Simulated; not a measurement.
Question: These are the eigenvalues of the occupied orbitals of an atom or ion with whole-number occupations (eV). Calculated with a radial shooting solver on a logarithmic mesh with Libxc functionals: Dirac Kohn-Sham, exchange-only PBE, spin-unpolarised, spherical densities, finite nucleus; Fermi nuclear charge, rms radius of each element as measured or else 0.836 A^(1/3) + 0.57 fm.

1s1/2: -161074.9
2s1/2: -31734.42
2p1/2: -30814.11
2p3/2: -23242.45
3s1/2: -8335.517
3p1/2: -7897.061
3p3/2: -6093.668
3d3/2: -5406.147
3d5/2: -5074.206
4s1/2: -2283.088
4p1/2: -2074.164
4p3/2: -1574.037
4d3/2: -1246.471
4d5/2: -1160.567
4f5/2: -729.1328
4f7/2: -704.5999
5s1/2: -545.2133
5p1/2: -455.7860
5p3/2: -320.5376
5d3/2: -189.9996
5d5/2: -170.2950
6s1/2: -81.3165
6p1/2: -52.9585
6p3/2: -30.4675
5f5/2: -23.0506
5f7/2: -19.7251
7s1/2: -5.4173
6d3/2: -2.4561

Which element is it, and in what charge state? The configuration may be excited. Open shells, if any, fill j = l - 1/2 first.

Answer: Z = 105, dubnium, charge 0: Db in [Rn] 5f14 6d3 7s2. The list shows which subshells hold electrons but not how many an open one holds; the 1s level, -5919.4 hartree, gives Z - s = 108.8 by -(Z - s)^2/2, which with screening and relativity narrows Z to a few neighbours, and the depths of the outer levels then fix element, charge and occupations together.

Run time: the calculation behind this took 3.9 s on one thread (processor not recorded).
